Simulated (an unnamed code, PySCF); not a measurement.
CHF2NO2Si, SMILES F[Si](F)(N=C=O)O. Atoms are numbered in the order given.

```xyz
8

O      0.0330    -3.2999     0.0000
C      0.0119    -2.1378     0.0000
N     -0.0148    -0.9392     0.0000
Si     0.0011     0.7405     0.0000
O      1.5431     1.2518     0.0000
F     -0.7966     1.2922     1.2757
F     -0.7966     1.2922    -1.2757
H      1.7180     2.1975     0.0000
```

Geometry optimised at PBE0-D3(BJ)/def2-SVP. This is a generated structure with no PubChem entry under its InChIKey; it may be hypothetical. Other conformers were not sampled.

Two levels are set side by side: PBE-D3(BJ)/def2-SVP (unnamed code) and PBE0-D3(BJ)/def2-SVP (unnamed code). Each level has its own optimised geometry; the coordinates shown are those of the second. Frequencies come from the Hessian of PySCF at each geometry. Differences are taken from unrounded values.

| quantity | PBE0-D3(BJ) | PBE-D3(BJ) | PBE-D3(BJ) minus PBE0-D3(BJ) |
|---|---|---|---|
| mean bond length (Å) | 1.405 | 1.419 | 0.014 |
| bond O1–C2 (Å) | 1.162 | 1.177 | 0.015 |
| bond C2–N3 (Å) | 1.199 | 1.210 | 0.011 |
| bond N3–Si4 (Å) | 1.680 | 1.692 | 0.012 |
| bond Si4–O5 (Å) | 1.625 | 1.642 | 0.018 |
| bond Si4–F6 (Å) | 1.603 | 1.619 | 0.016 |
| bond Si4–F7 (Å) | 1.603 | 1.619 | 0.016 |
| bond O5–H8 (Å) | 0.962 | 0.973 | 0.011 |
| highest harmonic wavenumber (cm⁻¹) | 3941 | 3775 | -166 |
| mean harmonic wavenumber (cm⁻¹) | 860 | 825 | -35 |
| zero-point energy (kcal/mol) | 22.12 | 21.22 | -0.90 |

GGA bonds tend to be longer and softer than those of functionals with exact exchange. Differences between two approximate levels are no errors against the true value.
